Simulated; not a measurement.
Start from `CO[SiH2][AlH2]` and change one atom or group to get `CO[SiH2][BH][AlH2]`.

PBE0-D4/def2-TZVP geometries, multiplicity 1. Each molecule was computed in one conformer, which needn't be the lowest.

```
                                        property  `CO[SiH2][AlH2]`
  size of the dipole moment (PBE/def2-TZVPP) / D              0.82
size of the dipole moment (B3LYP/def2-TZVPP) / D              0.84
           LUMO energy (ωB97M-V/def2-TZVPP) / eV             -0.38
               LUMO energy (PBE/def2-TZVPP) / eV             -2.79
             HOMO energy (B3LYP/def2-TZVPP) / eV             -7.24
         HOMO–LUMO gap (ωB97M-V/def2-TZVPP) / eV              9.05
```

Question: Give the same properties after the change, and the shifts. (An estimate is asked.)

Answer: Computed: 
```tsv
property	`CO[SiH2][BH][AlH2]`	shift
size of the dipole moment (PBE/def2-TZVPP) / D	1.33	0.51
size of the dipole moment (B3LYP/def2-TZVPP) / D	1.45	0.61
LUMO energy (ωB97M-V/def2-TZVPP) / eV	-0.78	-0.40
LUMO energy (PBE/def2-TZVPP) / eV	-3.69	-0.90
HOMO energy (B3LYP/def2-TZVPP) / eV	-6.97	0.27
HOMO–LUMO gap (ωB97M-V/def2-TZVPP) / eV	8.49	-0.56
```

With PBE0 the HOMO rises by 0.27 eV and the LUMO falls by 0.73 eV, so the gap narrows by about 1.00 eV. PBE moves the HOMO by 0.36 eV and ωB97M-V by 0.16 eV. Dipoles are sizes alone; their direction can turn.

B3LYP here is the variant with VWN-RPA as its local correlation; programs differ in this.

Wall-clock times of runs on species here (11 to 13 atoms): PBE0-D4/def2-TZVPP single point (2 runs), 3.7 to 4.8 s each on 2 to 4 threads; B97M-V/def2-TZVPP single point, 17 s on 2 threads; PBE0-D4/def2-TZVP relaxation (2 runs), 68 to 75 s each on 2 to 4 threads; PBE0-D4/def2-TZVP vibrational analysis, 3.5 min on 2 threads. The processor was Arm Neoverse V1. The hosts were shared with other jobs. The program was a development build.
